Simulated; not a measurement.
Q: Neutral americium, [Rn] 5f7 7s2. Method: non-relativistic Kohn-Sham, exchange-only PBE, spin-polarised, spherical densities, point nucleus; computed with a radial shooting solver on a logarithmic mesh with Libxc functionals. Every spin shell is full or empty, so the densities are truly spherical. Functionals are evaluated on that one density, not self-consistently. Rank these orbital-free kinetic functionals by their error against the exact value of the orbitals, and give that value: Thomas-Fermi, von Weizsacker, TF + vW, TF + vW/5, revAPBEK, Perdew 92, LKT, DePristo-Kress, Ernzerhof.

A: Exact: 27694.4 hartree. From best to worst, with 100 (|E| - |E exact|)/|E exact| (equal figures are ties): revAPBEK +0.19, DePristo-Kress -0.19, Ernzerhof -0.45, Perdew 92 -0.63, TF + vW/5 +2.33, Thomas-Fermi -4.35, LKT +14.93, TF + vW +29.06, von Weizsacker -66.59.

Time and hardware: the run behind this took 0.49 s (wall time) on one thread (processor not recorded).
